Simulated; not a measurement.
`C=[CH][SnH][Cl]` radical. Charge 0, multiplicity 2. Sn: def2 effective core potential. All single points use the PBE0-D4/def2-TZVP geometry. It is one conformer, not always the lowest.

```xyz
8

C    -0.054    1.375   -0.094
C     0.070    0.360    0.752
Sn    0.546   -1.609    0.089
Cl    0.320   -1.483   -2.249
H    -0.294    2.377    0.253
H     0.063    1.250   -1.167
H    -0.037    0.520    1.823
H    -0.613   -2.789    0.593
```

(1) What is the dipole moment at B3LYP/def2-TZVPP? (Best estimate.)

(2) And with PBE, r2SCAN, ωB97M-V? (Best estimate.)

(3) Give the Mulliken charges with B3LYP, PBE, ωB97M-V in def2-TZVPP. (Estimate.)

Results:

(1) The calculation gave: 2.72 D, with components (0.28, 0.84, 2.57) D in this frame, pointing from negative to positive charge.

(2) Computed: PBE 2.60 D, r2SCAN 2.72 D, ωB97M-V 2.75 D.

(3) Computed: 
```csv
atom,B3LYP,PBE,ωB97M-V
C1,-0.19,-0.17,-0.19
C2,-0.32,-0.28,-0.32
Sn3,0.71,0.64,0.63
Cl4,-0.40,-0.37,-0.37
H5,0.11,0.11,0.11
H6,0.11,0.09,0.11
H7,0.09,0.09,0.10
H8,-0.12,-0.11,-0.08
```

B3LYP here is the variant with VWN-RPA as its local correlation; programs differ in this.

Wall-clock times of runs on this molecule (8 atoms): PBE0-D4/def2-TZVPP single point, 4.7 s; B97M-V/def2-TZVPP single point, 12 s; wB97M-V/def2-TZVPP single point, 14 s; PBE0-D4/def2-TZVP relaxation, 30 s; PBE0-D4/def2-TZVP vibrational analysis, 96 s. They ran on 4 threads of Arm Neoverse V2. The hosts were shared, and the program was a development build.
